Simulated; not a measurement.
Starting geometry of a relaxation: [C3H9O2Si]+, multiplicity 3.

```xyz
15

C     -2.3422    -1.0868     0.0633
O     -1.0107    -0.8053    -0.0495
Si     0.0928     0.3985     0.0487
C     -0.1811     2.2415     0.2398
O      1.5873     0.0148    -0.1035
C      2.4699    -1.0701    -0.2886
H     -2.9487    -0.4156    -0.5152
H     -2.5056    -2.0965    -0.3882
H     -2.6766    -1.0883     1.0556
H      0.3229     2.7869    -0.5148
H     -1.2166     2.4899     0.2290
H      0.1997     2.5568     1.2377
H      3.5065    -0.6355    -0.1843
H      2.3636    -1.4677    -1.2979
H      2.3388    -1.8224     0.4680
```
Charge +1, spin multiplicity 3.

Q: What does the optimisation end at, by PBE/def2-TZVP, unrestricted?

A: After 22 energy evaluations the energy has fallen by 59.2 kcal/mol and the intended bonds are there. The end point (C1): minimum.

Final geometry:
```xyz
15

C     -2.0116    -0.8913    -0.1675
O     -0.8420    -0.8415     0.6252
Si     0.2683     0.4353     0.8947
C     -0.3466     2.1206     0.4112
O      1.3086    -0.1190    -0.3507
C      2.2882    -1.1343    -0.3109
H     -2.3215     0.0890    -0.5508
H     -1.8677    -1.6283    -0.9767
H     -2.8044    -1.3161     0.4842
H     -0.6429     2.1339    -0.6492
H     -1.1998     2.4078     1.0432
H      0.4539     2.8585     0.5663
H      3.2548    -0.6445    -0.5626
H      2.0927    -1.8496    -1.1266
H      2.3698    -1.6203     0.6703
```

At this level the state lies 73.5 kcal/mol above the end found at multiplicity 1. At the end point <S²> = 2.00. Bonds are judged by distance (1.2 times the sum of covalent radii, 1.32 for bridging hydrogen, 1.5 where pieces are held stiffly; atoms across a flat four-ring of two O, N, S or halogen bridges, and doubly bridged s-block atoms, are not joined).
